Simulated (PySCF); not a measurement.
Ge(F)2(Me)(OH) (CH4F2GeO), SMILES [F][Ge]([F])([OH])[CH3].

Coordinates come from a r2SCAN-D4/def2-SVP optimisation. This is a generated structure with no PubChem entry under its InChIKey; it may be hypothetical. Other conformers were not sampled.

Two levels are set side by side: TDA-PBE/def2-SVPD (PySCF) and TDA-LC-ωPBE/def2-SVPD (PySCF). Vertical, same geometry. The lowest singlet is HOMO→LUMO 99 % with PBE and HOMO→LUMO 72 %, HOMO→LUMO+1 16 % with the other functional; states are paired by order. Differences are taken from unrounded values.

```json
[
 {"quantity": "lowest singlet excitation (eV)", "TDA-LC-ωPBE": "8.50"},
 {"quantity": "lowest triplet excitation (TDA) (eV)", "TDA-LC-ωPBE": "7.86"},
 {"quantity": "first bright state (f over 0.05) (eV)", "TDA-LC-ωPBE": "9.37"},
 {"quantity": "its oscillator strength", "TDA-LC-ωPBE": "0.15"}
]
```

Question: What does TDA-PBE give, and how far is it from TDA-LC-ωPBE? (The exact figures need the calculation; the answer reports its results.)

Answer: 
```json
[
 {"quantity": "lowest singlet excitation (eV)", "TDA-PBE": "6.90", "TDA-PBE minus TDA-LC-ωPBE": "-1.60"},
 {"quantity": "lowest triplet excitation (TDA) (eV)", "TDA-PBE": "6.55", "TDA-PBE minus TDA-LC-ωPBE": "-1.31"},
 {"quantity": "first bright state (f over 0.05) (eV)", "TDA-PBE": "7.66", "TDA-PBE minus TDA-LC-ωPBE": "-1.71"},
 {"quantity": "its oscillator strength", "TDA-PBE": "0.12", "TDA-PBE minus TDA-LC-ωPBE": "-0.03"}
]
```

Functionals without exact exchange tend to place singlet excitations lower, as here. Differences between two approximate levels are no errors against the true value.

Rough cost on one machine, each run with all the roots and properties that it gave: TDA-LC-ωPBE against TDA-PBE about 3 times.
